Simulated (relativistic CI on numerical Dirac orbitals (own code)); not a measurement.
# Og XLV: computed level list

Method of calculation: Dirac-Coulomb-Breit CI, separate exchange-only KLI orbitals for each configuration, a model potential for QED, unscaled Slater integrals (own radial code, finite nucleus).

Configurations in the expansion (outside the closed core [Kr] 4d10 4f14): 5s²5p⁶5d⁶, 5s²5p⁶5d⁵5f, 5s²5p⁵5d⁷, 5s²5p⁶5d⁵5g, 5s²5p⁴5d⁸, 5s²5p⁶5d⁵6s, 5s5p⁶5d⁷, 5s²5p⁶5d⁴5f6s, 5s²5p⁶5d⁴6s², 5s²5p⁶5d⁵6p, 5p⁶5d⁸, 5s²5p⁶5d⁵6d, 5s²5p⁶5d⁵7s, 5s5p⁶5d⁵6s², 5s5p⁶5d⁶6s, 5p⁶5d⁷6s. Levels of other configurations are missing.

The lowest level is 5s²5p⁶5d⁶ ³F4, with 43 % of that term; Hund's rules for 5s²5p⁶5d⁶ give ⁵D with J = 4, of which the calculation keeps J, while another term leads.

| No. | Configuration | Term | J | E (cm⁻¹) | % | jj configuration (%) |
| --- | --- | --- | --- | --- | --- | --- |
| 1 | 5s²5p⁶5d⁶ | ³F | 4 | 0 | 43 | 5d5/2^2 (99) |
| 2 | 5s²5p⁶5d⁶ | ³P | 2 | 20896 | 36 | 5d5/2^2 (99) |
| 3 | 5s²5p⁶5d⁶ | ³P | 0 | 77055 | 59 | 5d5/2^2 (98) |
| 4 | 5s²5p⁶5d⁶ | ⁵D | 3 | 410104 | 54 | 5d3/2^3 5d5/2^3 (99) |
| 5 | 5s²5p⁶5d⁶ | ⁵D | 4 | 413302 | 47 | 5d3/2^3 5d5/2^3 (99) |
| 6 | 5s²5p⁶5d⁶ | ⁵D | 1 | 422797 | 40 | 5d3/2^3 5d5/2^3 (99) |
| 7 | 5s²5p⁶5d⁶ | ³G | 5 | 440166 | 63 | 5d3/2^3 5d5/2^3 (100) |
| 8 | 5s²5p⁶5d⁶ | ³H | 6 | 443718 | 63 | 5d3/2^3 5d5/2^3 (100) |
| 9 | 5s²5p⁶5d⁶ | ³F | 2 | 456318 | 46 | 5d3/2^3 5d5/2^3 (99) |
| 10 | 5s²5p⁶5d⁶ | ³D | 3 | 462233 | 35 | 5d3/2^3 5d5/2^3 (99) |
| 11 | 5s²5p⁶5d⁶ | ³P | 0 | 482593 | 54 | 5d3/2^3 5d5/2^3 (98) |
| 12 | 5s²5p⁶5d⁶ | ³P | 1 | 500127 | 74 | 5d3/2^3 5d5/2^3 (99) |
| 13 | 5s²5p⁶5d⁶ | ¹G | 4 | 505073 | 50 | 5d3/2^3 5d5/2^3 (99) |
| 14 | 5s²5p⁶5d⁶ | ¹D | 2 | 506080 | 30 | 5d3/2^3 5d5/2^3 (98) |
| 15 | 5s²5p⁶5d⁶ | ³F | 3 | 506563 | 58 | 5d3/2^3 5d5/2^3 (100) |
| 16 | 5s²5p⁶5d⁶ | ⁵D | 2 | 836358 | 66 | 5d3/2^2 5d5/2^4 (99) |
| 17 | 5s²5p⁶5d⁶ | ⁵D | 0 | 842117 | 67 | 5d3/2^2 5d5/2^4 (99) |
| 18 | 5s²5p⁶5d⁶ | ³H | 4 | 856821 | 42 | 5d3/2^2 5d5/2^4 (100) |
| 19 | 5s²5p⁶5d⁶ | ⁵D | 3 | 861819 | 37 | 5d3/2^2 5d5/2^4 (99) |
| 20 | 5s²5p⁶5d⁶ | ³H | 5 | 872376 | 63 | 5d3/2^2 5d5/2^4 (100) |
| 21 | 5s²5p⁶5d⁶ | ¹I | 6 | 885590 | 63 | 5d3/2^2 5d5/2^4 (100) |
| 22 | 5s²5p⁶5d⁶ | ³D | 1 | 888273 | 51 | 5d3/2^2 5d5/2^4 (99) |
| 23 | 5s²5p⁶5d⁶ | ³F | 3 | 888714 | 44 | 5d3/2^2 5d5/2^4 (99) |
| 24 | 5s²5p⁶5d⁶ | ¹G | 4 | 901145 | 47 | 5d3/2^2 5d5/2^4 (99) |
| 25 | 5s²5p⁶5d⁶ | ³F | 2 | 902593 | 35 | 5d3/2^2 5d5/2^4 (99) |
| 26 | 5s²5p⁶5d⁶ | ³F | 2 | 936076 | 63 | 5d3/2^2 5d5/2^4 (99) |
| 27 | 5s²5p⁶5d⁶ | ³F | 4 | 953476 | 62 | 5d3/2^2 5d5/2^4 (99) |
| 28 | 5s²5p⁶5d⁶ | ¹D | 2 | 996762 | 71 | 5d3/2^2 5d5/2^4 (99) |
| 29 | 5s²5p⁶5d⁶ | ¹S | 0 | 1048211 | 76 | 5d3/2^2 5d5/2^4 (98) |
| 30 | 5s²5p⁶5d⁶ | ³P | 1 | 1284216 | 56 | 5d3/2 5d5/2^5 (100) |
| 31 | 5s²5p⁶5d⁶ | ¹G | 4 | 1324712 | 33 | 5d3/2 5d5/2^5 (99) |
| 32 | 5s²5p⁶5d⁶ | ³P | 2 | 1337559 | 26 | 5d3/2 5d5/2^5 (99) |
| 33 | 5s²5p⁶5d⁶ | ³F | 3 | 1344588 | 35 | 5d3/2 5d5/2^5 (99) |
| 34 | 5s²5p⁶5d⁶ | ³P | 0 | 1752017 | 62 | 5d5/2^6 (99) |
| 35 | 5d⁵(2F)5f | ³H° | 4 | 1850663 | 20 | 5d5/2 5f5/2 (96) |
| 36 | 5d⁵(2F)5f | ³G° | 3 | 1859646 | 19 | 5d5/2 5f5/2 (95) |
| 37 | 5d⁵(2F)5f | ³F° | 2 | 1874017 | 25 | 5d5/2 5f5/2 (97) |
| 38 | 5d⁵(2D)5f | ³D° | 1 | 1889321 | 23 | 5d5/2 5f5/2 (91) |
| 39 | 5d⁵(2D)5f | ³H° | 5 | 1892181 | 19 | 5d5/2 5f5/2 (94) |
| 40 | 5d⁵(2D)5f | ³P° | 0 | 1900689 | 45 | 5d5/2 5f5/2 (97) |
| 41 | 5p⁵5d⁷(4F) | ⁵G° | 6 | 1922280 | 55 | 5p3/2^3 5d5/2^3 (94) |
| 42 | 5p⁵5d⁷(2G) | ³G° | 5 | 1934552 | 40 | 5p3/2^3 5d5/2^3 (87) |
| 43 | 5p⁵5d⁷(2P) | ³D° | 3 | 1943150 | 44 | 5p3/2^3 5d5/2^3 (88) |
| 44 | 5p⁵5d⁷(2D) | ³P° | 0 | 1948069 | 59 | 5p3/2^3 5d5/2^3 (98) |
| 45 | 5p⁵5d⁷(2P) | ³P° | 2 | 1954005 | 21 | 5p3/2^3 5d5/2^3 (60) |
| 46 | 5p⁵5d⁷(2D) | ³F° | 4 | 1966461 | 20 | 5d5/2 5f7/2 (55) |
| 47 | 5d⁵(2D)5f | ³H° | 6 | 2010003 | 28 | 5d5/2 5f7/2 (94) |
| 48 | 5p⁵5d⁷(2D) | ³P° | 2 | 2013688 | 33 | 5p3/2^3 5d5/2^3 (95) |
| 49 | 5p⁵5d⁷(2D) | ³F° | 4 | 2016002 | 47 | 5p3/2^3 5d5/2^3 (85) |
| 50 | 5p⁵5d⁷(2D) | ³D° | 3 | 2051179 | 40 | 5p3/2^3 5d5/2^3 (72) |
| 51 | 5p⁵5d⁷(2D) | ³D° | 3 | 2063174 | 30 | 5p3/2^3 5d5/2^3 (73) |
| 52 | 5p⁵5d⁷(4F) | ³F° | 4 | 2067763 | 20 | 5p3/2^3 5d5/2^3 (48) |
| 53 | 5p⁵5d⁷(2D) | ¹P° | 1 | 2073533 | 17 | 5p3/2^3 5d5/2^3 (51) |
| 54 | 5d⁵(2D)5f | ³G° | 5 | 2082097 | 19 | 5d5/2 5f7/2 (68) |
| 55 | 5p⁵5d⁷(2D) | ³P° | 1 | 2090389 | 21 | 5p3/2^3 5d5/2^3 (71) |
| 56 | 5d⁵(2F)5f | ³D° | 2 | 2095236 | 17 | 5d5/2 5f7/2 (49) |
| 57 | 5s²5p⁶5d⁵5f | ³G° | 3 | 2096501 | 15 | 5d5/2 5f7/2 (50) |
| 58 | 5d⁵(2D)5f | ³D° | 1 | 2156245 | 25 | 5d5/2 5f7/2 (44) |
| 59 | 5d⁵(4G)5f | ⁵I° | 4 | 2249630 | 20 | 5d3/2^3 5d5/2^2 5f5/2 (96) |
| 60 | 5d⁵(2F)5f | ³G° | 3 | 2251843 | 20 | 5d3/2^3 5d5/2^2 5f5/2 (95) |
| 61 | 5d⁵(6S)5f | ⁷F° | 2 | 2258105 | 23 | 5d3/2^3 5d5/2^2 5f5/2 (94) |
| 62 | 5d⁵(4P)5f | ⁵D° | 0 | 2261270 | 29 | 5d3/2^3 5d5/2^2 5f5/2 (91) |
| 63 | 5d⁵(6S)5f | ⁷F° | 1 | 2262996 | 26 | 5d3/2^3 5d5/2^2 5f5/2 (94) |
| 64 | 5d⁵(4G)5f | ⁵I° | 5 | 2271597 | 24 | 5d3/2^3 5d5/2^2 5f5/2 (96) |
| 65 | 5d⁵(2H)5f | ³K° | 6 | 2273848 | 28 | 5d3/2^3 5d5/2^2 5f5/2 (97) |
| 66 | 5d⁵(2F)5f | ³I° | 5 | 2277265 | 19 | 5d3/2^3 5d5/2^2 5f5/2 (95) |
| 67 | 5d⁵(4D)5f | ⁵G° | 3 | 2278553 | 21 | 5d3/2^3 5d5/2^2 5f5/2 (95) |
| 68 | 5d⁵(4G)5f | ³G° | 4 | 2281802 | 20 | 5d3/2^3 5d5/2^2 5f5/2 (96) |
| 69 | 5d⁵(4D)5f | ⁵G° | 2 | 2283671 | 44 | 5d3/2^3 5d5/2^2 5f5/2 (96) |
| 70 | 5d⁵(2H)5f | ³K° | 7 | 2290954 | 31 | 5d3/2^3 5d5/2^2 5f5/2 (96) |

Energies count from the lowest computed level; ° marks odd parity. Percentages are summed over parent terms; the parents shown are those of the largest component, closed shells are left out there. Filled j subshells are mostly left out of the jj labels.

The mean weight of the leading LS term, summed over parents, in these 70 levels is 39 %, and that of the leading jj configuration (from the same eigenvectors) 91 %, so jj coupling describes them better and the LS labels are nominal.

At this charge energies of transitions that change n are usually good to better than 1 %, and those within a shell (Δn = 0) to a few per cent.

LS names give the leading component of a level, which can be under half, so a name can repeat, a term be missing and a line seem to break the LS rules.

Timing: the calculation behind this took 2.4 s on one thread (processor not recorded).
